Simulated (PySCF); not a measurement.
C3H7O (SMILES CC(C)=[OH+]), charge +1, singlet, at a GFN2-xTB geometry; B3LYP/STO-3G in PySCF.

This input is right and runs as meant.

Here is a job for PySCF.
```python
from pyscf import gto, scf, dft

mol = gto.M(
    atom='''
O 
C  1 1.268982
C  2 1.460498 1 122.461555
C  2 1.459957 1 116.773647 3 179.586973
H  3 1.089747 2 113.283602 1 -20.820470
H  4 1.088922 2 111.543480 1 -20.055565
H  3 1.089415 5 110.397676 2 126.268689
H  3 1.096716 7 105.347270 5 -115.594307
H  4 1.088619 6 111.620213 2 126.310276
H  4 1.096298 9 106.028989 6 -116.024773
H  1 0.978543 2 117.881332 4 -178.455513
''',
    basis='sto-3g',
    charge=1,
    spin=0,
    verbose=4,
)

mf = dft.RKS(mol)
mf.xc = 'b3lyp'
mf.kernel()
mf.analyze()
```

It converges to -191.04803 Eh.

Edit:
```diff
     spin=0,
+    max_memory=4,
 )
```

Problem. Predict the outcome of the edited job.

Solution. max_memory was typed in GB, but PySCF reads MB. The program accepts it and gives the same energy as the correct input, -191.04803 Eh, so here the slip does no harm.

Edit:
```diff
 C  1 1.268982
-C  2 1.460498 1 122.461555
+C  2 122.461555 1 1.460498
 C  2 1.459957 1 116.773647 3 179.586973
```

Problem. Predict the outcome of the edited job.

Solution. Distance and angle are swapped in row 3. The run doesn't converge: `SCF not converged.`.

Edit:
```diff
 mf = dft.RKS(mol)
-mf.xc = 'b3lyp'
+mf.xc = 'b3llyp'
 mf.kernel()
```

Problem. What does the program do after this edit?

Solution. The functional is misspelt as b3llyp. The program stops before any SCF cycle: `KeyError: "LibXCFunctional: name 'B3LLYP' not found."`.

Edit:
```diff
 C  1 1.268982
-C  2 1.460498 1 122.461555
+C  2 1.460498 1 2.137357
 C  2 1.459957 1 116.773647 3 179.586973
```

Problem. What happens when this is run?

Solution. The angle in row 3 of the Z-matrix is in radians. The run ends without an error, but with the wrong result: -137.49377 Eh against -191.04803 Eh for the correct input (53.55 Eh). Signs: nuclear repulsion 256.98 Eh in place of 129.22 Eh.
